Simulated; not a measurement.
B V, configuration 1s1.

Calculated with a radial shooting solver on a logarithmic mesh with Libxc functionals: non-relativistic Kohn-Sham, BLYP, spin-polarised, spherical densities, point nucleus; open shells are filled with parallel spins first.

Energy parts (eV):
part                    energy
total                 -339.785
kinetic                339.785
electron-nucleus      -679.911
Hartree                 42.388
exchange-correlation   -42.047

Orbitals (lengths in bohr, moments of r in powers of bohr; <r^-3> diverges for s and p1/2; r(max) is where P^2 peaks):
| orbital | occ. | eigenvalue (eV) | r(max) | <r^-3> | <1/r> |
|---|---|---|---|---|---|
| 1s up | 1 | -308.6400 | 0.1993 | - | 4.997 |

The highest occupied level is 1s up at -308.64 eV. The spin density at the nucleus is 40.20 e/bohr^3 (1s 40.20), a Fermi contact field of 2.11e+03 T. Summed over all electrons, <r^2> = 0.1215 bohr^2, which gives a Langevin (diamagnetic) susceptibility term of -0.0963 x 10^-6 cm^3/mol. Spin moment in Bohr magnetons: 1.

Run time: the run behind this took 0.05 s on one thread (processor not recorded).
